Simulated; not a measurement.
PBE against PBE0 for WH3F3, multiplicity 1. Each level is taken at its own relaxed geometries (where no basis is named, def2-TZVP with def2 ECPs; DFT functionals carry a dispersion term only where D3 is named).

The structure compared is the lowest at PBE0 among those that both levels reach and that pass the checks made (modes over 15 cm⁻¹, clear bonding, no singlet with degenerate open orbitals and, where defined, T1 under 0.022 for singlets or 0.03 for open shells and <S²> within 0.1 of the pure value). Its geometry at PBE0:

```xyz
7

W     -0.2315     0.0000    -0.0022
H      0.3567     0.0000     1.5569
H      1.0011     0.0000    -1.1680
H      1.4842     0.0000     0.1442
F     -0.2490     1.7967    -0.2908
F     -2.1124     0.0000     0.3315
F     -0.2490    -1.7967    -0.2908
```
Charge 0, spin multiplicity 1.

```tsv
quantity	PBE	PBE0	PBE − PBE0
C2v saddle (six-coordinate with largest angles of 180° and 177°, trans F/F, F/H; mode on H atoms) above the Cs minimum (kcal/mol)	0.3	0.6	-0.3
Cs saddle (six-coordinate with largest angles of 148° and 134°; mode on H atoms) above the Cs minimum (kcal/mol)	17.5	19.5	-2.0
six-coordinate with largest angles of 127° and 127° (C3v) above six-coordinate with largest angles of 165° and 162°, trans F/F, F/H (Cs) [F–W 1.86 against 1.82/1.91 Å; H–W 1.67 against 1.67/1.70/1.72 Å; sorted bond angles differing by up to 57°] (kcal/mol)	4.1	4.2	-0.2
shortest F–W bond (Å)	1.837	1.820	+0.017
longest F–W bond (Å)	1.930	1.910	+0.019
mean W–H bond (Å)	1.707	1.695	+0.012
highest mode (cm⁻¹)	2086	2159	-73
harmonic zero-point energy (kcal/mol)	18.00	18.58	-0.58
```

Energy differences are electronic, without zero-point terms. The ab initio and DFT runs are restricted. Only some starts were tried; other isomers or loose complexes may lie lower. Modes are matched by rank, not by symmetry. 

PBE0 is itself an approximate functional, so these are differences between two approximations. Differences are taken before rounding.
Like structures have the same bonds, angles within 12° and torsions within 30°; open shells and d-metal species must also agree within 0.045 Å and 12 % in the top mode, and such a diatomic may not be both longer by over 0.015 Å and stiffer by over 3 % at one level, to screen out the grossest mismatches of electronic state.
Spin–orbit coupling is left out, which matters for heavy atoms.
Bonds are judged by distance (1.2 times the sum of covalent radii, 1.32 for bridging hydrogen, 1.5 where pieces are held stiffly; atoms across a flat four-ring of two O, N, S or halogen bridges, and doubly bridged s-block atoms, are not joined).
